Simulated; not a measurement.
Starting geometry of a relaxation: CH3F, start shape: trigonal monopyramidal, F at the apex.

```xyz
5

C      0.0000     0.0000    -0.2806
F      0.0000     0.0000     1.1223
H      1.1286     0.0000    -0.2806
H     -0.5643     0.9774    -0.2806
H     -0.5643    -0.9774    -0.2806
```
Charge 0, spin multiplicity 1.

Problem. Describe the outcome of relaxing it with frozen-core MP2/def2-TZVP, restricted as run.

Solution. After 7 energy evaluations the energy has fallen by 1.44 eV and the intended bonds are there, in a shape that is tetrahedral. The end point (C3v): minimum.

Final distances C1–F2 1.385 Å, C1–H3 1.089 Å, C1–H4 1.089 Å, C1–H5 1.089 Å; angles at C1 109, 109, 109, 110, 110, 110°.

Bonds are judged by distance (1.2 times the sum of covalent radii, 1.32 for bridging hydrogen, 1.5 where pieces are held stiffly; atoms across a flat four-ring of two O, N, S or halogen bridges, and doubly bridged s-block atoms, are not joined).
